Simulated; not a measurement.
Values are calculated unless marked as measured or tabulated.
Species: Rn35+. Configuration: [Kr] 4d10 4f5 (the NIST ground configuration).

Level of theory: non-relativistic Kohn-Sham, TPSS, spin-polarised, spherical densities, point nucleus; open shells are filled with parallel spins first (spin-orbit coupling, left out, can overturn this in heavy ions); meta-GGA in the generalised Kohn-Sham scheme; relativity is left out, which matters for an element this heavy (a radial shooting solver on a logarithmic mesh with Libxc functionals).

Energy parts (hartree):
part                       energy
total                 -21210.3096
kinetic                21207.2444
electron-nucleus      -47853.1926
Hartree                 5774.2138
exchange-correlation    -338.5751

Orbitals (lengths in bohr, moments of r in powers of bohr; <r^-3> diverges for s and p1/2; r(max) is where P^2 peaks):
orbital  occ.  eigenvalue (hartree)  <1/r>  <r^-3>   r(max)      <r>
1s up       1             -3256.532  85.46       -  0.01168  0.01759
1s down     1             -3256.533  85.46       -  0.01168  0.01759
2s up       1             -595.0199  20.20       -  0.06329  0.07382
2s down     1             -595.0107  20.20       -  0.06329  0.07382
2p up       3             -575.6437  20.23   22760  0.04905  0.06232
2p down     3             -575.6380  20.24   22760  0.04905  0.06232
3s up       1             -180.9179  7.941       -   0.1715   0.1840
3s down     1             -180.6102  7.952       -   0.1714   0.1838
3p up       3             -171.7104  7.895    5117   0.1610   0.1748
3p down     3             -171.4301  7.906    5133   0.1608   0.1746
3d up       5             -154.6236  7.824   920.3   0.1261   0.1520
3d down     5             -154.4177  7.834   923.0   0.1259   0.1518
4s up       1             -74.26429  3.754       -   0.3672   0.3788
4s down     1             -73.93971  3.743       -   0.3674   0.3794
4p up       3             -70.08708  3.690    1463   0.3634   0.3767
4p down     3             -69.75319  3.679    1452   0.3636   0.3775
4d up       5             -62.47159  3.569   248.1   0.3488   0.3684
4d down     5             -62.11024  3.556   245.8   0.3492   0.3694
4f up       5             -52.50564  3.379   65.45   0.2909   0.3434
4f down     0             -52.06801  3.369   65.09   0.2917   0.3447

The highest occupied level is 4f up at -1428.8 eV. Virial ratio -V/T = 2.00014. The density falls to 0.001 e/bohr^3 at r = 1.08 bohr. The spin density at the nucleus is -7.75 e/bohr^3 (1s 0.01, 2s -1.66, 3s -16.55, 4s 10.45).

Time and hardware: the run behind this took 0.22 s (wall time) on one thread (processor not recorded).
